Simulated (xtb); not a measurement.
Intended: Cl$_{2}$Ni, triplet, at a GFN2-xTB geometry (such geometries of metal compounds can be far from the true shape), atoms displaced at random by about 0.06 Å a coordinate, GFN2-xTB (xtb).

The xtb input:
```
$ xtb mol.xyz --gfn 2 --chrg 0 --uhf 2 --hess --json

# file mol.xyz
3

Ni     0.00701063    -0.05853776     0.01253463
Cl    -0.08382072    -0.02502588     1.93491204
Cl     0.07467775    -0.12343582    -1.94455154
```

It wrote (shortened):

```
   ID    Z sym.   atoms
    1   28 Ni     1
    2   17 Cl     2, 3

           -------------------------------------------------
          |                Calculation Setup                |
           -------------------------------------------------

           -------------------------------------------------
          |                 G F N 2 - x T B                 |
           -------------------------------------------------

          ...................................................
          :                      SETUP                      :
          :.................................................:
          :  # basis functions                  30          :
          :  # atomic orbitals                  27          :
          :  # shells                            9          :
          :  # electrons                        24          :
          :  max. iterations                   250          :
          :  Hamiltonian                  GFN2-xTB          :
          :  restarted?                      false          :
          :  GBSA solvation                  false          :
          :  PC potential                    false          :
          :  electronic temp.          300.0000000     K    :
          :  accuracy                    1.0000000          :
          :  -> integral cutoff          0.2500000E+02      :
          :  -> integral neglect         0.1000000E-07      :
          :  -> SCF convergence          0.1000000E-05 Eh   :
          :  -> wf. convergence          0.1000000E-03 e    :
          :  Broyden damping             0.4000000          :
          :  net charge                          0          :
          :  unpaired electrons                  2          :
          ...................................................

 iter      E             dE          RMSdq      gap      omega  full diag
   1    -13.8229071 -0.138229E+02  0.193E+01   10.96       0.0  T
   2    -13.8859681 -0.630609E-01  0.891E+00   10.72       1.0  T
   3    -13.8862944 -0.326314E-03  0.755E+00   11.14       1.0  T
   4    -13.8958970 -0.960265E-02  0.214E+00   10.97       1.0  T
   5    -13.8994814 -0.358432E-02  0.881E-01   11.05       1.0  T
   6    -13.8995804 -0.990612E-04  0.670E-01   11.10       1.0  T
   7    -13.8999802 -0.399818E-03  0.715E-02   11.07       1.0  T
   8    -13.8999483  0.319272E-04  0.203E-01   11.07       1.0  T
   9    -13.8999741 -0.257752E-04  0.101E-01   11.07       1.0  T
[...]
         :: total energy             -13.889475382810 Eh    ::
[...]
   ------------------------------------------------------------------------
       1     52.88    -1.40326 ( 55.58%)    -1.03942 ( 44.42%)    -1.24165
       2    286.98    -0.44475 ( 99.91%)    -0.53880 (  0.09%)    -0.44484
   ------------------------------------------------------------------------

   temp. (K)  partition function   enthalpy   heat capacity  entropy
                                   cal/mol     cal/K/mol   cal/K/mol   J/K/mol
 298.15  VIB   6.72                  963.585      4.614      6.475
         ROT  0.227E+04              888.752      2.981     18.335
         INT  0.152E+05             1852.338      7.595     24.810
         TR   0.143E+28             1481.254      4.968     40.472
         TOT                        3333.5918    12.5630    65.2826   273.1422

       T/K    H(0)-H(T)+PV         H(T)/Eh          T*S/Eh         G(T)/Eh
   ------------------------------------------------------------------------
    298.15    0.531242E-02    0.709541E-02    0.310179E-01   -0.239224E-01
   ------------------------------------------------------------------------

         :::::::::::::::::::::::::::::::::::::::::::::::::::::
         ::                  THERMODYNAMIC                  ::
         :::::::::::::::::::::::::::::::::::::::::::::::::::::
         :: total free energy         -13.913397821832 Eh   ::
         ::.................................................::
         :: total energy              -13.889475382946 Eh   ::
         :: zero point energy           0.001782995990 Eh   ::
         :: G(RRHO) w/o ZPVE           -0.025705434877 Eh   ::
         :: G(RRHO) contrib.           -0.023922438886 Eh   ::
         :::::::::::::::::::::::::::::::::::::::::::::::::::::

           -------------------------------------------------
          | TOTAL ENERGY              -13.889475382946 Eh   |
          | TOTAL ENTHALPY            -13.882379970332 Eh   |
          | TOTAL FREE ENERGY         -13.913397821832 Eh   |
          | GRADIENT NORM               0.009617603511 Eh/α |
          | HOMO-LUMO GAP              11.075510124828 eV   |
           -------------------------------------------------
########################################################################
[WARNING] Runtime exception occurred
-1- hessian_numhess: Hessian on incompletely optimized geometry!
########################################################################

normal termination of xtb
```

**Question.** What went wrong, and how is it mended?

**Answer.** --hess was run on a geometry that wasn't optimised. The run ends without an error, but with the wrong result: -13.88948 Eh against -13.88962 Eh for the correct input (0.093 kcal/mol). Signs: gap 11.08 eV in place of 11.06 eV; gradient norm 0.010 Eh/bohr in place of 0.000 Eh/bohr. Mend: use --ohess.
```diff
-$ xtb mol.xyz --gfn 2 --chrg 0 --uhf 2 --hess --json
+$ xtb mol.xyz --gfn 2 --chrg 0 --uhf 2 --ohess --json
```
